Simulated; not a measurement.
Os II, 75 electrons, occupied as [Xe] 4f14 5d6 6p1 (not the ground configuration).

Method: Dirac Kohn-Sham, PBEsol, spin-unpolarised, spherical densities, finite nucleus; open shells are shared between the two j in proportion to 2j + 1; Fermi nuclear charge, rms radius 5.4126 fm; computed with a radial shooting solver on a logarithmic mesh with Libxc functionals.

Energy parts (hartree):
part                       energy
total                 -17273.0708
kinetic                19594.7387
electron-nucleus      -43250.1426
Hartree                 6717.8496
exchange-correlation    -335.5164

Orbitals (lengths in bohr, moments of r in powers of bohr; <r^-3> diverges for s and p1/2):
orbital      occ.  eigenvalue (hartree)  <r^-3>
1s1/2           2             -2709.102       -
2s1/2           2             -471.8074       -
2p1/2           2             -451.8832       -
2p3/2           4             -395.6463   17910
3s1/2           2             -110.0517       -
3p1/2           2             -101.1081       -
3p3/2           4             -88.84616    4095
3d3/2           4             -73.80884   711.2
3d5/2           6             -71.15167   599.0
4s1/2           2             -23.48871       -
4p1/2           2             -19.73199       -
4p3/2           4             -16.84836   964.0
4d3/2           4             -10.67140   148.1
4d5/2           6             -10.13719   122.0
4f5/2           6              -2.31733   23.61
4f7/2           8              -2.21420   22.47
5s1/2           2              -3.71016       -
5p1/2           2              -2.55036       -
5p3/2           4              -2.09935   147.9
5d3/2         2.4              -0.59749   11.79
5d5/2         3.6              -0.55642   9.365
6p1/2    0.333333              -0.31736       -
6p3/2    0.666667              -0.28009   12.22

The highest occupied level is 6p3/2 at -7.622 eV. Summed over all electrons, <r^2> = 58.53 bohr^2, which gives a Langevin (diamagnetic) susceptibility term of -46.4 x 10^-6 cm^3/mol. The density falls to 0.001 e/bohr^3 at r = 4.47 bohr. The electron density at the nucleus is 1.673e+06 e/bohr^3.

Cost: the run behind this took 0.17 s of wall time on one thread of Arm Neoverse V2. The host was shared with other jobs.
